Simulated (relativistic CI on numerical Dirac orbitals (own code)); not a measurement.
# Line list: Forbidden lines, Og⁵⁷⁺

Method of calculation: Dirac-Coulomb-Breit CI, separate exchange-only KLI orbitals for each configuration, model QED (radiative potential, 1s self-energy scaled to tabulated hydrogen-like ionisation energies up to Z = 110 and extrapolated), unscaled Slater integrals (own radial code, finite nucleus).

Configurations in the expansion (outside the closed core [Kr]): 4d10.4f14.5s, 4d10.4f14.5p, 4d10.4f13.5s2, 4d10.4f14.5d, 4d10.4f14.5f, 4d10.4f12.5s.5p2, 4d10.4f14.5g, 4d10.4f13.5s.5p, 4d10.4f13.5p2, 4d10.4f12.5s2.5p, 4d9.4f14.5s2, 4d10.4f12.5s.5d2, 4d10.4f14.6s, 4d10.4f13.5p.5d, 4d10.4f13.5s.5d, 4d10.4f12.5s2.5d. Levels of other configurations are missing.

```
λ vac (nm)                           Lower                            Upper  Type   A (s⁻¹)        gf  Branching (%)
    1.2590       4d10.4f13.5s2 2F°_7/2 [3]   4d10.4f12.5s2.5p 2F°_7/2 [188]    E2  1.73e+09  3.28e-04           66.2
    1.2629       4d10.4f13.5s2 2F°_7/2 [3]   4d10.4f12.5s2.5p 2G°_9/2 [185]    E2  2.84e+09  6.80e-04           77.8
    1.2630       4d10.4f13.5s2 2F°_7/2 [3]  4d10.4f12.5s2.5p 4G°_11/2 [184]    E2  4.44e+08  1.27e-04           36.6
    1.2838         4d10.4f14.5s 2S_1/2 [1]      4d10.4f13.5s.5p 2D_3/2 [19]    E2  1.87e+09  1.85e-04           59.5
    1.9392       4d10.4f13.5s2 2F°_7/2 [3]    4d10.4f12.5s2.5p 4D°_3/2 [55]    E2  1.62e+08  3.65e-05           21.1
    1.9537       4d10.4f13.5s2 2F°_7/2 [3]   4d10.4f12.5s2.5p 2H°_11/2 [53]    E2  1.85e+08  1.27e-04           20.3
    1.9577       4d10.4f13.5s2 2F°_7/2 [3]    4d10.4f12.5s2.5p 2D°_5/2 [52]    E2  1.20e+08  4.13e-05           16.4
    1.9625       4d10.4f13.5s2 2F°_5/2 [4]    4d10.4f12.5s2.5p 2D°_3/2 [67]    E2  2.57e+08  5.94e-05            7.9
    1.9686       4d10.4f13.5s2 2F°_5/2 [4]    4d10.4f12.5s2.5p 2F°_5/2 [66]    E2  9.62e+07  3.35e-05           10.7
    1.9813       4d10.4f13.5s2 2F°_7/2 [3]    4d10.4f12.5s2.5p 2F°_7/2 [49]    E2  1.74e+08  8.21e-05           14.9
    1.9846       4d10.4f13.5s2 2F°_5/2 [4]    4d10.4f12.5s2.5p 2G°_7/2 [65]    E2  3.13e+08  1.48e-04           14.3
    1.9855       4d10.4f13.5s2 2F°_7/2 [3]    4d10.4f12.5s2.5p 4F°_5/2 [48]    E2  7.21e+07  2.56e-05           16.5
    1.9869       4d10.4f13.5s2 2F°_7/2 [3]    4d10.4f12.5s2.5p 2H°_9/2 [47]    E2  1.08e+08  6.38e-05           14.2
    1.9974       4d10.4f13.5s2 2F°_7/2 [3]    4d10.4f12.5s2.5p 4H°_9/2 [45]    E2  7.74e+07  4.63e-05           14.8
    2.0390         4d10.4f14.5s 2S_1/2 [1]      4d10.4f13.5s.5p 4G_5/2 [10]    E2  4.56e+07  1.70e-05            3.4
    2.9937  4d10.4f12.5s2.5p 4G°_11/2 [28]  4d10.4f12.5s2.5p 4H°_13/2 [187]    M1  9.70e+07  1.82e-04           12.7
    2.9937  4d10.4f12.5s2.5p 4G°_11/2 [28]  4d10.4f12.5s2.5p 4H°_13/2 [187]    E2  1.34e+08  2.52e-04           17.5
    3.0021  4d10.4f12.5s2.5p 2I°_13/2 [30]  4d10.4f12.5s2.5p 4H°_13/2 [187]    E2  1.29e+08  2.43e-04           16.8
    3.0021  4d10.4f12.5s2.5p 2I°_13/2 [30]  4d10.4f12.5s2.5p 4H°_13/2 [187]    M1  1.54e+08  2.92e-04           20.2
    3.0123  4d10.4f12.5s2.5p 4G°_11/2 [28]   4d10.4f12.5s2.5p 2G°_9/2 [185]    M1  2.32e+08  3.16e-04            6.4
    3.0209  4d10.4f12.5s2.5p 2I°_13/2 [30]   4d10.4f12.5s2.5p 2G°_9/2 [185]    E2  2.06e+08  2.81e-04            5.6
    3.0283  4d10.4f12.5s2.5p 4G°_11/2 [28]  4d10.4f12.5s2.5p 4I°_15/2 [183]    E2  1.87e+08  4.12e-04           25.8
    3.0370  4d10.4f12.5s2.5p 2I°_13/2 [30]  4d10.4f12.5s2.5p 4I°_15/2 [183]    M1  2.48e+08  5.48e-04           34.2
    3.0380   4d10.4f12.5s2.5p 2G°_9/2 [34]  4d10.4f12.5s2.5p 4G°_11/2 [184]    M1  1.23e+08  2.04e-04           10.1
    3.0535      4d10.4f13.5s.5p 4D_7/2 [6]     4d10.4f13.5s.5p 4G_11/2 [18]    E2  1.26e+08  2.11e-04           25.8
    3.1056      4d10.4f13.5s.5p 2G_7/2 [8]      4d10.4f13.5s.5p 2D_3/2 [19]    E2  1.54e+08  8.89e-05            4.9
    3.1077      4d10.4f13.5s.5p 2D_5/2 [9]      4d10.4f13.5s.5p 2D_3/2 [19]    M1  2.39e+08  1.38e-04            7.6
    3.1227      4d10.4f13.5s.5p 2G_9/2 [7]     4d10.4f13.5s.5p 4G_11/2 [18]    E2  6.81e+07  1.19e-04           14.0
    3.1227      4d10.4f13.5s.5p 2G_9/2 [7]     4d10.4f13.5s.5p 4G_11/2 [18]    M1  2.38e+08  4.17e-04           48.7
    3.1252      4d10.4f13.5s.5p 2G_7/2 [8]     4d10.4f13.5s.5p 4G_11/2 [18]    E2  5.51e+07  9.68e-05           11.3
```

Terms are leading LS components. Brackets give the number of a level in order of energy, since labels repeat. The list gives strong lines, with weight on those to low levels, among the lowest 200 of 1620 levels, so that lines to higher ones, which can be the strongest, are missing. Levels whose partners in the same complex of configurations lie outside the list can be far off, and so can their lines. Rates are taken at the computed energies, electric ones in the length gauge.

At this charge energies of transitions that change n are usually good to better than 1 %, and those within a shell (Δn = 0) to a few per cent.

LS names give the leading component of a level, which can be under half, so a name can repeat, a term be missing and a line seem to break the LS rules.

Cost: the calculation behind this took 2.7 s of wall time on one thread (processor not recorded).
